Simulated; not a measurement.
CH$_{8}$FNSi$_{2}$, SMILES `C[SiH2]N[SiH2]F` at its PBE0-D4/def2-TZVP geometry, where that method's forces vanish. The species carries charge 0 and has multiplicity 1.

```xyz
13

C     0.1087    1.6160   -1.3978
Si    0.9218    0.1727   -0.5439
N    -0.2219   -0.9939    0.0490
Si   -0.7083   -1.2677    1.6588
F    -1.8891   -0.2857    2.1202
H     0.8607    2.3274   -1.7502
H    -0.5671    2.1385   -0.7168
H    -0.4702    1.2856   -2.2642
H     1.8543   -0.4926   -1.4957
H     1.6798    0.6311    0.6496
H    -0.7485   -1.4936   -0.6548
H    -1.2498   -2.6405    1.7828
H     0.4294   -0.9971    2.5631
```

(1) What forces (eV/Å) does PBE-D4/def2-TZVPP give on these atoms in the Gaussian-basis code of the program? (Estimate.)

Answers

(1) The calculation gave: 
```
C1   0.015 -0.019  0.013
Si2  0.138  0.106 -0.064
N3   0.074 -0.026 -0.011
Si4  0.238 -0.296  0.095
F5  -0.465  0.387  0.193
H6   0.137  0.141 -0.072
H7  -0.129  0.103  0.124
H8  -0.110 -0.054 -0.165
H9   0.105 -0.069 -0.100
H10  0.077  0.040  0.128
H11 -0.172 -0.173 -0.238
H12 -0.054 -0.168  0.004
H13  0.146  0.028  0.093
```

Wall times of runs on this molecule (13 atoms): PBE-D4/def2-TZVPP single point, 1.6 s; PBE0-D4/def2-TZVPP single point, 2.1 s; PBE0-D4/def2-TZVP relaxation, 24 s; PBE0-D4/def2-TZVP vibrational analysis, 1.8 min. They ran on 4 threads of Intel Xeon Platinum 8581C. The hosts were shared with other jobs. The program was a development build.
